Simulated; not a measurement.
Species: the plutonium ion Pu28+. Configuration: [Kr] 4d10 4f14 5s2 5p4. Method: Dirac Kohn-Sham, BLYP, spin-unpolarised, spherical densities, finite nucleus; open shells fill j = l - 1/2 first; Fermi nuclear charge, rms radius 5.8948 fm; computed with a radial shooting solver on a logarithmic mesh with Libxc functionals.

Normalised radial functions P(r) = r R(r) (large component), r in bohr:

```
   r/bohr * 5p1/2 (the largest magnitude, 1.47, reaches the edge; | marks zero)
0.0006953                             *
0.0009054                             |*
 0.001179                             |*
 0.001535                             |*
 0.001999                             |*
 0.002603                             |*
 0.003417                             | *
 0.004449                             |  *
 0.005793                             |  *
 0.007543                             |   *
 0.009822                             |    *
  0.01279                             |      *
  0.01665                             |       *
  0.02169                             |        *
  0.02824                             |       *
  0.03677                             |     *
  0.04788                             |*
  0.06234                        *    |
  0.08183                  *          |
   0.1066                  *          |
   0.1387                         *   |
   0.1807                             |        *
   0.2352                             |                *
   0.3063                             |         *
   0.3989                    *        |
   0.5194   *                         |
   0.6763  *                          |
   0.8806              *              |
    1.147                        *    |
    1.493                            *|
    1.944                             *
```

5p1/2: eigenvalue -940.62 eV, 3 radial nodes at r = 0.0505, 0.150, 0.356 bohr, <r> = 0.613 bohr, 90 % of the charge inside 0.861 bohr.

Timing: the run behind this took 0.15 s on one thread (processor not recorded).
